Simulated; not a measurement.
Ionisation ladder of gallium, from Ga22+ to Ga30+. Each ion is in the ground configuration listed by NIST, and IE = E(next ion) - E(this ion), with E = 0 for the bare nucleus. Calculated with a radial shooting solver on a logarithmic mesh with Libxc functionals: scalar-relativistic Kohn-Sham, PBEsol, spin-polarised, spherical densities, finite nucleus; open shells are filled with parallel spins first; Fermi nuclear charge, rms radius 3.9973 fm.

| species | configuration | E (hartree) | IE, Delta-SCF (eV) | <r> HOMO (bohr) | IE, NIST (eV) | kind | error (eV) |
|---|---|---|---|---|---|---|---|
| Ga22+ | [He] 2s2 2p5 | -1608.69523 | 2134.6 | 0.184 | 2129 | semi-emp. | +5.6 |
| Ga23+ | [He] 2s2 2p4 | -1530.25170 | 2250.7 | 0.181 | 2258 | semi-emp. | -7.3 |
| Ga24+ | [He] 2s2 2p3 | -1447.54100 | 2412.0 | 0.178 | 2391 | semi-emp. | +21.0 |
| Ga25+ | [He] 2s2 2p2 | -1358.90038 | 2537.8 | 0.175 | 2544 | semi-emp. | -6.1 |
| Ga26+ | [He] 2s2 2p1 | -1265.63651 | 2662.4 | 0.173 | 2683 | semi-emp. | -20.6 |
| Ga27+ | [He] 2s2 | -1167.79471 | 2863.6 | 0.200 | 2868 | semi-emp. | -4.4 |
| Ga28+ | [He] 2s1 | -1062.55798 | 2985.8 | 0.198 | 2984.4 | theory | +1.4 |
| Ga29+ | [He] | -952.83226 | 12697.7 | 0.0482 | 12696.6 | theory | +1.1 |
| Ga30+ | 1s1 | -486.20121 | 13230.2 | 0.0476 | 13239.5 | theory | -9.3 |

Reference values: NIST Atomic Spectra Database (exp. = measured, semi-emp. = semi-empirical, theory = theoretical value adopted there). The ionisation energy per charge of the ion left behind rises most, in proportion, at Ga29+ ([He]), from 102.96 to 423.26 eV. Against the entries that are not theoretical the mean signed error is -0.1 % and the largest +0.9 %. Open shells are spherical and high-spin; term and fine-structure splittings are not resolved.

Run times: 9 timed runs behind this took 0.03 to 0.07 s of wall time each (median 0.05 s), on one thread (processor not recorded).
